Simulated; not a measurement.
Isolated molecules relaxed with PBE0-D4/def2-TZVP; ΔE leaves out vibrations. CCSD(T)/CBS is the MP2 limit (def2-TZVPP, def2-QZVPP) plus CCSD(T) − MP2 in def2-TZVPP, frozen cores. This one scheme is used for every species. Functionals use def2-TZVPP. B3LYP here is the variant with VWN-RPA as its local correlation; programs differ in this. For Ga outer-core shells are correlated without core-valence functions, which leaves a few kJ/mol of doubt a bond. Scalar relativity is left out up to krypton. One conformer a species, not always the lowest.

Reaction (substitution at a C–O bond): `C=[C](O)[GaH][CH3]` + NH₃ → `C=[C](N)[GaH][CH3]` + H₂O

```
             level  ΔE (kJ/mol)  difference from CCSD(T)/CBS
         r2SCAN-D4        -13.2                          4.0
           PBE0-D4        -16.5                          0.7
          B3LYP-D4        -14.1                          3.1
           ωB97X-V        -11.3                          5.9
           ωB97M-V        -12.1                          5.1
            B2PLYP        -12.1                          5.1
               PBE        -12.2                          5.0
            r2SCAN        -12.5                          4.7
             B3LYP        -10.0                          7.2
    MP2/def2-TZVPP        -18.3                         -1.1
SCS-MP2/def2-TZVPP        -14.1                          3.1
   CCSD/def2-TZVPP        -12.5                          4.7
     HF/def2-QZVPP         -7.6                          9.6
SCS-MP2/def2-QZVPP        -16.6                          0.6
      HF/CBS(def2)         -7.7                          9.5
    CCSD/CBS(def2)        -16.7                          0.5
       CCSD(T)/CBS        -17.2                            0
```

Largest T1 diagnostic among the species: 0.013.

The D4 term adds −4.1 kJ/mol with B3LYP and −2.2 kJ/mol with PBE0; it sums over pairs of atoms, weighted by their polarisabilities, and B3LYP, whose exchange is more repulsive, gets the larger term. In def2-TZVPP, CCSD(T) changes the Hartree–Fock value by −6.0 kJ/mol (the triples alone add −0.5 kJ/mol) and MP2 changes it by −11.4 kJ/mol.

CCSD(T)/CBS has its own doubt, a few kJ/mol and more with outer-core shells, so smaller differences from it don't rank the levels.

Wall times of runs on species here (3 to 13 atoms): B97M-V/def2-TZVPP single point (3 runs), 0.55 to 11 s each on 2 to 4 threads; B3LYP-D4/def2-TZVPP single point (4 runs), 0.25 to 6.5 s each on 2 to 4 threads, plus one NVIDIA H100 GPU for one of the runs; CCSD(T)/def2-QZVPP single point (2 runs), 1.4 to 10 s each on 2 threads; PBE0-D4/def2-TZVP relaxation (4 runs), 0.8 to 90 s each on 2 to 4 threads, plus one NVIDIA H100 GPU for one of the runs. They ran on AMD EPYC 7R13 or Arm Neoverse V1 (where recorded). Some hosts and some GPUs were shared with other jobs. The program was a development build.
